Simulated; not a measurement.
Reactions of `C[O][Ti]([Cl])([Cl])[Cl]`.

Isolated molecules relaxed with PBE0-D4/def2-TZVP; ΔE leaves out vibrations. CBS: MP2 limit from def2 TZ/QZ plus the TZ coupled-cluster correction, frozen cores. This one scheme is used for every species. Functionals use def2-TZVPP. Triplets are unrestricted, without spin–orbit coupling. For Br, Li, Se, Ti outer-core shells are correlated without core-valence functions, which leaves a few kJ/mol of doubt a bond. Scalar relativity is left out up to krypton. One conformer a species, not always the lowest.

| reaction | MP2/CBS(def2) (eV) | PBE0-D4 (eV) | ωB97M-V (eV) | CCSD(T)/CBS(def2) (eV) |
| --- | --- | --- | --- | --- |
| `C[O][Ti]([Cl])([Cl])[Cl]` + H₂S → `C[O][Ti]([SH])([Cl])[Cl]` + HCl | 0.50 | 0.53 | 0.57 | 0.52 |
| `C[O][Ti]([Cl])([Cl])[Cl]` + HCl → titanium tetrachloride + CH₃OH | 0.03 | 0.09 | 0.12 | 0.10 |
| `C[O][Ti]([Cl])([Cl])[Cl]` + H₂S → `[SH][Ti]([Cl])([Cl])[Cl]` + CH₃OH | 0.53 | 0.62 | 0.70 | 0.64 |
| `C[O][Ti]([Cl])([Cl])[Cl]` + HBr → `[Cl][Ti]([Cl])([Cl])[Br]` + CH₃OH | -0.10 | 0.07 | 0.13 | 0.05 |
| `C[O][Ti]([Cl])([Cl])[Cl]` → `[CH2]` (triplet) + `[OH][Ti]([Cl])([Cl])[Cl]` | 4.34 | 4.19 | 4.21 | 4.22 |
| `C[O][Ti]([Cl])([Cl])[Cl]` + `[Li][SH]` → `[Li][S]C` + `[OH][Ti]([Cl])([Cl])[Cl]` | 0.09 | 0.10 | 0.09 | 0.12 |
| `C[O][Ti]([Cl])([Cl])[Cl]` + H₂O → `[OH][Ti]([Cl])([Cl])[Cl]` + CH₃OH | 0.38 | 0.28 | 0.24 | 0.33 |
| `C[O][Ti]([Cl])([Cl])[Cl]` + H–F → `[F][Ti]([Cl])([Cl])[Cl]` + CH₃OH | 0.14 | -0.08 | -0.13 | 0.03 |
| `C[O][Ti]([Cl])([Cl])[Cl]` + `FB(F)[SeH]` → `C[Se]B(F)F` + `[OH][Ti]([Cl])([Cl])[Cl]` | -0.32 | -0.27 | -0.30 | -0.28 |
| `C[O][Ti]([Cl])([Cl])[Cl]` + acetylene → `C#[C][Ti]([Cl])([Cl])[Cl]` + CH₃OH | 1.37 | 1.36 | 1.41 | 1.37 |

Largest T1 diagnostic: 0.026, for `[SH][Ti]([Cl])([Cl])[Cl]`, so its coupled-cluster energy is less sure.

Wall-clock times of runs on species here (2 to 10 atoms): PBE0-D4/def2-TZVPP single point (20 runs), 0.15 to 8.6 s each on 2 to 8 threads, plus one NVIDIA H100 GPU for one of the runs; PBE0-D4/def2-TZVP vibrational analysis (19 runs), 0.8 s to 3.7 min each on 2 to 8 threads. They ran on various AMD EPYC, Arm Neoverse and Intel Xeon processors (where recorded). Some hosts and some GPUs were shared, and the program was a development build.
